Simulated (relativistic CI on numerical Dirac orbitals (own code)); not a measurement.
**One change at a time: At⁵⁺**

Base calculation: Dirac-Coulomb-Breit CI, orbitals from a KLI potential per configuration, QED by a radiative potential, valence Slater integrals scaled by 0.85, P86 correlation energy added to each configuration.

Configuration list (outside the closed core [Xe] 4f14): 5d10 6s2, 5d10 6s 6p, 5d10 6s 6d, 5d10 6s 6f, 5d10 6s 5f, 5d10 6s 7s, 5d10 6p 6d, 5d9 6s2 5f, 5d10 6s 7p, 5d9 6s2 6p, 5d10 6s 7d, 5d10 6s 8s, 5d9 6s2 5g, 5d10 5f 6d, 5d10 5g 6p, 5d10 6s 8p, 5d10 6s 5g, 5d10 6s 7f, 5d10 6s 8d, 5d10 6s 9s, 5d9 6s2 7s, 5d9 6s2 6d, 5d10 6p2, 5d9 5f 6p2, 5d10 6d2, 5d9 5f 6d2, 5d10 5f2, 5d9 5f3, 5d10 5f 6p, 5d9 5f2 6p, 5d10 6f2, 5d9 5f 6f2, 5d10 5g2, 5d9 5f 5g2. Double excitations out of closed p, d and f shells are left out; levels of such configurations are missing from the list, as are those of other unlisted configurations, and high levels can miss mixing partners. These lack a partner that the ground configuration has and come out too high: 5d9 6s2 6p, 5d9 6s2 5g, 5d9 6s2 7s, 5d9 6s2 6d.

Variants: (1) no correlation estimate; (2) self-excluded LDA correlation estimate; (3) QED terms removed; (4) Breit term removed. Shifts of the energy above 5d10 6s2 1S_0, in cm⁻¹, for the lowest level and the first level of each name with at least 55 % of one term (blank where a level changes its place among those of its configuration and J or its character, or is not in the variant):

| Level | Base | Δ(1) | Δ(2) | Δ(3) | Δ(4) |
| --- | --- | --- | --- | --- | --- |
| 5d10 6s2 1S_0 | 0.0 | 0.0 | 0.0 | 0.0 | 0.0 |
| 5d10 6s 6p 3P°_0 | 83913.8 | -1765.8 | -227.1 | +544.8 | -228.8 |
| 5d10 6s 6p 3P°_1 | 90422.2 | -1777.3 | -224.7 | +544.0 | -183.1 |
| 5d10 6s 6p 3P°_2 | 124035.1 | -1773.0 | -226.2 | +523.7 | +252.6 |
| 5d10 6s 6p 1P°_1 | 143914.2 | -1831.2 | -215.3 | +532.5 | +292.5 |
| 5d10 6p2 3P_0 | 213063.8 | -3089.5 | -274.0 | +1135.9 | -567.0 |
| 5d10 6p2 1D_2 | 242876.8 | -3257.0 | -147.9 | +1041.4 | -15.6 |
| 5d10 6p2 3P_1 | 243701.5 | -3108.2 | -273.8 | +1121.6 | -94.3 |
| 5d10 6s 6d 3D_1 | 272023.9 | -4088.1 | +577.9 | +590.5 | +448.5 |
| 5d10 6s 6d 3D_2 | 272173.2 | -3897.0 | +378.2 | +695.3 | +427.2 |
| 5d10 6s 6d 3D_3 | 276846.0 | -4086.0 | +576.5 | +579.8 | +538.0 |
| 5d10 6s 5f 3F°_3 | 277721.0 | -1541.2 | -261.6 | +596.2 | +764.5 |
| 5d10 6s 5f 3F°_2 | 277756.9 | -1512.9 | -261.5 | +607.3 | +748.5 |
| 5d10 6s 5f 3F°_4 | 278163.8 | -1497.4 | -264.0 | +602.3 | +831.2 |

At this charge configurations can still be misplaced by up to about 7 % of their energy. Levels and lines within the n = 5 or 6 shells can be off by up to 10 % or somewhat more, and those that change n by about 2 %, since core polarisation is missing. Levels that differ in their count of f electrons can be misplaced by several ten thousand cm⁻¹, since the correlation energy of f electrons is missing or only estimated; rates across such gaps can be off by orders of magnitude.

Ionisation energy from the two ground configurations alone: base 73.01 eV; no correlation estimate 71.85 eV; self-excluded LDA correlation estimate 73.35 eV; QED terms removed 73.08 eV; Breit term removed 73.06 eV. The NIST ASD value (theoretical) is 72 eV.

LS names give the leading component of a level, which can be under half, so a name can repeat, a term be missing and a line seem to break the LS rules.

Cost: 5 timed runs behind this needed 5.8 to 6.3 s of wall time each (median 6.3 s), on one thread of Intel Xeon 6975P-C (Granite Rapids). The hosts were shared with other jobs, which can slow a run.
